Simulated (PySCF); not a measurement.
Isomers of C5H8F2Si2, mass 162.013 u with the commonest isotopes. Computed with PBE0/pcSseg-1 in PySCF (dipole) on a GFN2-xTB geometry, gas phase. One conformer each, none proved a minimum here; rigid rotors.

Task: Order these by out-of-plane moment Σ m c² = (Ia + Ib − Ic)/2, smallest first.
A. `[CH:1]#[C:2][C@@H:3]1[CH2:4][SiH2:5][Si@@H:6]([F:7])[C@H:8]1[F:9]` with C2–C3–C4–Si5 -70°, C3–C4–Si5–Si6 -24°, C4–Si5–Si6–F7 -114°, Si5–Si6–C8–F9 -89°
B. `[CH:1]#[C:2][C@@H:3]1[CH2:4][SiH2:5][C@H:6]([F:7])[Si@@H:8]1[F:9]` with C2–C3–C4–Si5 -167°, C3–C4–Si5–C6 24°, C4–Si5–C6–F7 127°, Si5–C6–Si8–F9 88°
C. `[CH:1]#[C:2][C@@H:3]1[SiH2:4][SiH2:5][C@@H:6]([F:7])[C@H:8]1[F:9]` with C2–C3–Si4–Si5 -97°, C3–Si4–Si5–C6 5°, Si4–Si5–C6–F7 -156°, Si5–C6–C8–F9 -56°
D. `[CH:1]#[C:2][Si@@H:3]1[CH2:4][SiH2:5][C@@H:6]([F:7])[C@H:8]1[F:9]` with C2–Si3–C4–Si5 -99°, Si3–C4–Si5–C6 11°, C4–Si5–C6–F7 -163°, Si5–C6–C8–F9 -63°

Result: B (47.07 u·Å²), C (131.83 u·Å²), A (139.64 u·Å²), D (143.75 u·Å²).

Task: Order these by dipole moment, largest first.
A. `[CH:1]#[C:2][C@@H:3]1[CH2:4][SiH2:5][C@H:6]([F:7])[Si@@H:8]1[F:9]` with C2–C3–C4–Si5 -167°, C3–C4–Si5–C6 24°, C4–Si5–C6–F7 127°, Si5–C6–Si8–F9 88°
B. `[CH:1]#[C:2][C@@H:3]1[SiH2:4][SiH2:5][C@@H:6]([F:7])[C@H:8]1[F:9]` with C2–C3–Si4–Si5 -97°, C3–Si4–Si5–C6 5°, Si4–Si5–C6–F7 -156°, Si5–C6–C8–F9 -56°
C. `[CH:1]#[C:2][Si@@H:3]1[CH2:4][SiH2:5][C@@H:6]([F:7])[C@H:8]1[F:9]` with C2–Si3–C4–Si5 -99°, Si3–C4–Si5–C6 11°, C4–Si5–C6–F7 -163°, Si5–C6–C8–F9 -63°

Result: C (3.35 D), A (2.86 D), B (2.31 D).

Task: Order these by rotational constant B, smallest first.
A. `[CH:1]#[C:2][Si@@H:3]1[CH2:4][SiH2:5][C@@H:6]([F:7])[C@H:8]1[F:9]` with C2–Si3–C4–Si5 -99°, Si3–C4–Si5–C6 11°, C4–Si5–C6–F7 -163°, Si5–C6–C8–F9 -63°
B. `[CH:1]#[C:2][C@@H:3]1[CH2:4][SiH2:5][C@H:6]([F:7])[Si@@H:8]1[F:9]` with C2–C3–C4–Si5 -167°, C3–C4–Si5–C6 24°, C4–Si5–C6–F7 127°, Si5–C6–Si8–F9 88°
C. `[CH:1]#[C:2][C@@H:3]1[SiH2:4][SiH2:5][C@@H:6]([F:7])[C@H:8]1[F:9]` with C2–C3–Si4–Si5 -97°, C3–Si4–Si5–C6 5°, Si4–Si5–C6–F7 -156°, Si5–C6–C8–F9 -56°
D. `[CH:1]#[C:2][C@@H:3]1[CH2:4][SiH2:5][Si@@H:6]([F:7])[C@H:8]1[F:9]` with C2–C3–C4–Si5 -70°, C3–C4–Si5–Si6 -24°, C4–Si5–Si6–F7 -114°, Si5–Si6–C8–F9 -89°

Result: A (850.0 MHz), B (911.3 MHz), D (982.8 MHz), C (1039 MHz).

```json
{"SMILES": "C#C[Si@@H]1C[SiH2][C@@H](F)[C@H]1F", "point group": "C1", "Ia (u·Å²)": "322.71", "Ib (u·Å²)": "594.58", "Ic (u·Å²)": "629.78", "κ": "-0.88", "μa (D)": "2.91", "μb (D)": "1.44", "μc (D)": "0.85"}
{"SMILES": "C#C[C@@H]1[SiH2][SiH2][C@@H](F)[C@H]1F", "point group": "C1", "Ia (u·Å²)": "360.33", "Ib (u·Å²)": "486.34", "Ic (u·Å²)": "583.01", "κ": "-0.36", "μa (D)": "1.94", "μb (D)": "0.84", "μc (D)": "0.92"}
{"SMILES": "C#C[C@@H]1C[SiH2][C@H](F)[Si@@H]1F", "point group": "C1", "Ia (u·Å²)": "279.90", "Ib (u·Å²)": "554.55", "Ic (u·Å²)": "740.32", "κ": "-0.59", "μa (D)": "0.59", "μb (D)": "1.99", "μc (D)": "1.96"}
{"SMILES": "C#C[C@@H]1C[SiH2][Si@@H](F)[C@H]1F", "point group": "C1", "Ia (u·Å²)": "340.62", "Ib (u·Å²)": "514.21", "Ic (u·Å²)": "575.55", "κ": "-0.65", "μa (D)": "2.62", "μb (D)": "0.95", "μc (D)": "0.68"}
```

Run times: 4 timed runs behind this (PBE0/pcSseg-1 NMR shielding; inputs of 17 atoms) took 42 to 90 s of wall time each, on one thread of Arm Neoverse N1 or Arm Neoverse V1. The hosts were shared, so the times are rough.
